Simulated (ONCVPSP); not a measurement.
**Building the ONCV potential for Co (Z = 27) (LDA (Perdew-Wang 92), scalar-relativistic).**

cobalt (Co), optimised norm-conserving Vanderbilt (ONCV), made with ONCVPSP 4.0.1 (LDA (Perdew-Wang 92), scalar-relativistic). Core [Ne], reference 3s2 3p6 3d7 4s1.5 4p0.5. Waves: 3s+4s: rc 1.55 bohr, ncon 3, nbas 7, qcut 8 1/bohr, 3 projectors, debl 2.6 Ha; 3p+4p: rc 0.40 bohr, ncon 5, nbas 9, qcut 33.1 1/bohr, 2 projectors; 3d: rc 0.90 bohr, ncon 5, nbas 10, qcut 18.5 1/bohr, 2 projectors, debl 3.1 Ha. Local part: polynomial inside 0.30 bohr (lpopt 5, dvloc0 2 Ha). Core correction: none.

Q: Is a potential produced?

A: No. ONCVPSP 4.0.1 stopped with "optimize: ERROR ps0norm > uunorm, code will stop": the continuity conditions at rc already need more norm inside rc than the all-electron wave has, so norm conservation cannot be met. It happened in the p channel.

Timing: the ONCVPSP run behind this lasted 1.4 s of wall time on one thread (processor not recorded).
